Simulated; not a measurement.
Correlation energies of CH$_{6}$BNSi, SMILES `B[SiH2]C=N` by basis set

```xyz
10

B     1.848    0.114    0.595
Si    0.193    0.468   -0.483
C    -1.180   -0.792   -0.125
N    -2.352   -0.527    0.281
H     2.218   -1.011    0.759
H     2.512    0.990    1.062
H     0.613    0.316   -1.911
H    -0.414    1.818   -0.303
H    -0.950   -1.857   -0.263
H    -2.488    0.481    0.387
```

The species carries charge 0 and has multiplicity 1. The structure was optimised at the PBE0-D4/def2-TZVP level. It is one conformer, not always the lowest. Frozen core, restricted reference. CBS rows extrapolate triple and quadruple zeta; past MP2 they add the triple-zeta difference.

| basis | HF (Eh) | MP2 corr. | CCSD corr. | (T) | CCSD(T) total |
| --- | --- | --- | --- | --- | --- |
| def2-SVP | -409.17547 | -0.47294 | ? | ? | ? |
| def2-TZVPP | ? | -0.58266 | -0.63181 | -0.02640 | ? |
| def2-QZVPP | ? | -0.62230 | – | – | – |
| CBS(def2) | -409.43463 | -0.65167 | -0.70082 | as TZ | -410.16185 |

(1) Fill in the withheld values. (Estimate.)

## Answers

(1) Computed: def2-SVP CCSD corr.: -0.52845; def2-SVP (T): -0.01719; def2-SVP CCSD(T) total: -409.72111; def2-TZVPP HF (Eh): -409.41804; def2-TZVPP CCSD(T) total: -410.07625; def2-QZVPP HF (Eh): -409.43262.

Wall-clock times of runs on this molecule (10 atoms): PBE0-D4/def2-SVP single point, 1 s; CCSD(T)/def2-SVP single point, 2.6 s; PBE0-D4/def2-QZVPP single point, 8 s; MP2/def2-QZVPP single point, 21 s; PBE0-D4/def2-TZVP relaxation, 77 s; PBE0-D4/def2-TZVP vibrational analysis, 2 min. They ran on 2 threads of Arm Neoverse V2. The hosts were shared, so the times are rough. The program was a development build.
